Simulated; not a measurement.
The numbers below are computed, except where a source is named.
Yb3+, 67 electrons, occupied as [Xe] 4f13. Code: a radial shooting solver on a logarithmic mesh with Libxc functionals. Model: non-relativistic Kohn-Sham, TPSS, spin-polarised, spherical densities, point nucleus; open shells are filled with parallel spins first (spin-orbit coupling, left out, can overturn this in heavy ions); meta-GGA in the generalised Kohn-Sham scheme; relativity is left out, which matters for an element this heavy.

Radial electron density D(r) = 4 pi r^2 rho(r):

```
   r/bohr * D(r) (the largest magnitude, 122, reaches the edge; | marks zero)
0.0007143 |*
0.0009452 |*
 0.001251 | *
 0.001641 |  *
 0.002172 |    *
 0.002874 |       *
 0.003802 |           *
 0.005031 |                *
 0.006657 |                       *
 0.008737 |                              *
  0.01156 |                                     *
   0.0153 |                                       *
  0.02024 |                                      *
  0.02678 |                                    *
  0.03543 |                                      *
  0.04651 |                                              *
  0.06154 |                                                      *
  0.08142 |                                                   *
   0.1077 |                                            *
   0.1425 |                                              *
   0.1886 |                                                *
   0.2475 |                                   *
   0.3275 |                        *
   0.4334 |                            *
   0.5734 |                        *
   0.7587 |            *
   0.9959 |      *
    1.318 |    *
    1.743 | *
    2.307 |*
    3.052 *
    4.038 *
```

D(r) has 4 maxima, at r = 0.0160, 0.0667, 0.174, 0.466 bohr, and minima at 0.0285, 0.117, 0.333 bohr, inside which lie 1.96, 11.38, 29.99 electrons.

The calculation behind this needed 0.21 s of wall time on one thread (processor not recorded).
